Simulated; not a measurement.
Trial structure: [YCl3]+ (intended: bonds Y1–Cl2, Y1–Cl3, Y1–Cl4), all coordinates scaled by 0.88.

```xyz
4

Y      0.0000     0.0000     0.0000
Cl     2.0774    -0.3392    -0.5723
Cl    -0.7881    -0.8947     1.8267
Cl    -1.2893     1.2339    -1.2544
```
Charge +1, spin multiplicity 2.

Q: What does the optimisation end at, by PBE/def2-TZVP with def2 ECPs, unrestricted?

A: After 7 energy evaluations the energy has fallen by 2.08 eV and the intended bonds are there. The end point (D3h): first-order saddle, 47i cm⁻¹. The lowest imaginary mode moves mainly Y1, Cl4, Cl2, Cl3. The symmetry of the start probably held the run here.
Pushed off the saddle, the structure relaxes by a further 0.113 eV and now the bonds are those of the previous point (now against before: sorted bond angles differing by up to 17°). The end point (C3v): very flat minimum (lowest mode 18 cm⁻¹; its symmetry is not resolved).

Final geometry:
```xyz
4

Y      0.1926     0.5695     0.3618
Cl     2.0230    -0.6169    -0.7549
Cl    -0.8939    -1.1820     1.6872
Cl    -1.4046     0.9847    -1.4497
```

Another start of this set ends 0.118 eV lower at this level (same bonds; that end against this one: Cl–Y 2.36/2.51 against 2.45 Å; sorted bond angles differing by up to 37°, perhaps another electronic state; Cs). At the end point <S²> = 0.75. Spin–orbit coupling is left out, which matters for heavy atoms. The multiplicity was held at 2; other spin states were not compared, and one may lie lower. Bonds are judged by distance (1.2 times the sum of covalent radii, 1.32 for bridging hydrogen, 1.5 where pieces are held stiffly; atoms across a flat four-ring of two O, N, S or halogen bridges, and doubly bridged s-block atoms, are not joined).
